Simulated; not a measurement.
Ag4+, 43 electrons, occupied as [Kr] 4d7 (the NIST ground configuration).

Method: scalar-relativistic Kohn-Sham, PBE, spin-polarised, spherical densities, point nucleus; open shells are filled with parallel spins first (spin-orbit coupling, left out, can overturn this in heavy ions); computed with a radial shooting solver on a logarithmic mesh with Libxc functionals.

Energy parts (hartree):
part                        energy
total                  -5311.77842
kinetic                 5518.74170
electron-nucleus      -12749.94926
Hartree                 2066.69288
exchange-correlation    -147.26375

Orbitals (lengths in bohr, moments of r in powers of bohr; <r^-3> diverges for s and p1/2; r(max) is where P^2 peaks):
orbital	occ.	eigenvalue (hartree)	r(max)	<r^2>	<r^-3>
1s up	1	-933.0094	0.02016	0.001308	-
1s down	1	-933.0095	0.02016	0.001308	-
2s up	1	-139.2158	0.1140	0.02146	-
2s down	1	-139.1915	0.1140	0.02146	-
2p up	3	-125.0889	0.09115	0.01691	3778
2p down	3	-125.0705	0.09114	0.01691	3778
3s up	1	-27.26119	0.3325	0.1553	-
3s down	1	-27.24929	0.3326	0.1552	-
3p up	3	-22.62343	0.3257	0.1569	675.7
3p down	3	-22.60973	0.3258	0.1568	675.4
3d up	5	-15.31640	0.2737	0.1423	92.33
3d down	5	-15.29472	0.2738	0.1422	92.30
4s up	1	-5.60028	0.8201	0.9177	-
4s down	1	-5.50443	0.8185	0.9154	-
4p up	3	-4.23525	0.8712	1.087	116.2
4p down	3	-4.13665	0.8694	1.087	116.8
4d up	5	-2.24386	0.9965	1.669	10.91
4d down	2	-2.14763	0.9953	1.699	10.85
5s up	0	-1.60141	1.992	5.255	-
5s down	0	-1.55472	2.016	5.395	-
5p up	0	-1.27049	2.268	6.814	18.47
5p down	0	-1.23349	2.296	7.013	17.60

The highest occupied level is 4d down at -58.440 eV. The density falls to 0.001 e/bohr^3 at r = 2.89 bohr.

Run time: the calculation behind this took 0.29 s of wall time on one thread (processor not recorded).
